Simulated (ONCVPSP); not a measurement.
**Scattering properties, ONCV potential for Cr (Z = 24)**

ONCVPSP 4.0.1 input, shortened (lines: element, Z, core and valence counts, functional; n l f; lmax; l rc ep ncon nbas qcut; lloc lpopt rc5 dvloc0; l nproj debl; icmod fcfact rcfact), LDA (Perdew-Wang 92), scalar-relativistic:

```
  Cr 24.00    3    4  -001012      upf
    1    0    2.00
    2    0    2.00
    2    1    6.00
    3    0    2.00
    3    1    6.00
    3    2    5.00
    4    0    1.00
    2
    0    1.20    0.00    4    9   12.40
    1    1.05    0.00    3    6    7.40
    2    1.20    0.00    4    8   13.00
    4    5    0.65    2.00
    0    2    1.50
    1    2    0.90
    2    2    2.90
    1    0.20    0.00
```

In the p channel the program set the typed energies aside and used -1.667, 0.250 Ha.

The phase is arctan(r·R′/R) of the radial function R(r), unwrapped; energies in Ha, scanned from -4 to 5 Ha. A pole is an energy at which the radial function vanishes at the test radius. The pseudo phase is shifted by a multiple of π to meet the all-electron one at the reference energy, and phase errors are pseudo minus all-electron; the curves can meet again beyond the range given. Levels narrower than the energy grid can be missing from the lists of poles.

| channel | radius (bohr) | reference energy (Ha) | poles, all-electron | poles, pseudo | unbroken range about the reference energy with phases within 0.05 rad | phase error 1 Ha above the reference energy (rad) |
| --- | --- | --- | --- | --- | --- | --- |
| s | 1.22 | -0.15 | -1.03 | -1.03 | the whole range | -0.000 |
| p | 1.07 | -1.67 | 1.60 | 1.60 | the whole range | +0.000 |
| d | 1.22 | -0.11 | 1.68 | 1.68 | the whole range | +0.000 |

Phases in the p channel:

```
E (Ha)  all-electron  pseudo
 -3.98         0.353   0.353
 -3.74         0.195   0.195
 -3.50         0.015   0.015
 -3.26        -0.178  -0.178
 -3.02        -0.371  -0.371
 -2.78        -0.552  -0.552
 -2.54        -0.712  -0.712
 -2.30        -0.848  -0.848
 -2.06        -0.961  -0.961
 -1.82        -1.055  -1.055
 -1.58        -1.133  -1.133
 -1.34        -1.198  -1.198
 -1.10        -1.254  -1.254
 -0.86        -1.302  -1.302
 -0.62        -1.343  -1.343
 -0.38        -1.379  -1.379
 -0.14        -1.411  -1.411
  0.10        -1.439  -1.439
  0.34        -1.465  -1.465
  0.58        -1.488  -1.488
  0.82        -1.510  -1.510
  1.06        -1.530  -1.530
  1.30        -1.549  -1.549
  1.54        -1.566  -1.566
  1.78        -1.583  -1.583
  2.02        -1.599  -1.599
  2.26        -1.615  -1.615
  2.50        -1.630  -1.630
  2.74        -1.645  -1.645
  2.98        -1.660  -1.661
  3.22        -1.675  -1.675
  3.46        -1.690  -1.690
  3.70        -1.705  -1.706
  3.94        -1.721  -1.721
  4.18        -1.737  -1.738
  4.42        -1.754  -1.754
  4.66        -1.771  -1.772
  4.90        -1.789  -1.791
```

The ONCVPSP run behind this took 3.5 s on one thread (processor not recorded).
